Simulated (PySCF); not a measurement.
**A small calculation by hand: oscillator strength and radiative lifetime**

Al2(mu-Br)2(F)4 (Al₂Br₂F₄), SMILES [F][Al]([F])[Br].[F][Al]([F])[Br] (of the two monomers; the molecule is their bridged dimer), neutral, multiplicity 1.

Geometry optimised at B3LYP-D3(BJ)/def2-SVP. The isomer is the one that the SMILES or the coordinates give; other isomers of the formula were not compared.

TDA-M06-2X/def2-SVPD in PySCF puts the first singlet state with f over 0.02 at 8.06 eV (vertical), with the transition dipole (-0.586, 0.000, 0.000) in atomic units.

Problem. Find the oscillator strength, the wavelength and the radiative lifetime that this transition would have in vacuum if emission retraced absorption.

Solution. 
|μ|² = 0.3434 au, so |μ| = 1.49 D. ΔE = 8.06/27.211 = 0.2962 hartree. f = (2/3) ΔE |μ|² = 0.068 (the program prints 0.068).
λ = 1239.84/8.06 = 154 nm; ν = 65008 cm⁻¹.
Einstein's coefficient A = 0.6670 ν² f s⁻¹ (ν in cm⁻¹) = 1.9e8 s⁻¹, so τ = 1/A = 5.2 ns. This state is S4; the lower singlets have f = 0.000, 0.000, 0.000. The figure is the radiative limit of this one transition; relaxation, internal conversion, crossing to triplets and a medium change what is measured.
